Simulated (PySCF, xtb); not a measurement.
C2H4BFO2, SMILES O[C@@H]1COB1F. Other conformers were not sampled.

Harmonic wavenumbers (cm⁻¹) from GFN2-xTB (xtb) at its own minimum, in rising order: 154, 174, 310, 329, 433, 583, 598, 767, 903, 986, 1021, 1102, 1107, 1129, 1154, 1208, 1252, 1337, 1393, 1456, 2961, 2984, 2992, 3551.

### Question
What does PBE-D3(BJ)/def2-SVP in PySCF 2.14.0 give at its own minimum? (An estimate is asked for; the answer gives what the named calculation found.)

### Answer
143, 173, 240, 332, 441, 596, 626, 764, 861, 925, 986, 1080, 1121, 1130, 1152, 1238, 1297, 1373, 1420, 1494, 2984, 2995, 3061, 3719. Paired by order, the mean absolute difference is 31 cm⁻¹ and the zero-point energies are 42.7 and 43.1 kcal/mol.
